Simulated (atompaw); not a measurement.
**Pseudopotential generation for Pb (Z = 82): PAW (atompaw), PBE, scalar-relativistic.**

atompaw 4.2.0.5 input, output lines left out:

```
Pb 82
GGA-PBE scalarrelativistic loggrid 2001 logderivrange -3 5 201
6 6 5 4 0 0
6 1 2
0 0 0
c
c
c
c
c
v
c
c
c
c
v
c
c
c
c
2
2.55 2.20 2.20 1.85
y
0.15
n
y
0.05
n
y
0.35
n
modrrkj vanderbiltortho sinc
3 0 troulliermartins
2.55
2.35
2.55
2.55
2.55
```

All-electron outer shells of the reference configuration (PBE, scalar-relativistic, ld1.x):

```csv
shell,level (eV),outermost node (bohr),outermost maximum (bohr)
5p,-85.83,0.49,0.88
5d,-21.18,0.52,1.07
6s,-12.04,1.01,1.95
6p,-3.50,1.18,2.67
```

Problem. Does this generation succeed?

Solution. No. atompaw 4.2.0.5 stopped with "atompaw: The overlap operator has at least one negative eigenvalue!": the overlap operator built from these waves and projectors is not positive definite.

Run time: the atompaw run behind this lasted 21 s of wall time on one thread (processor not recorded).
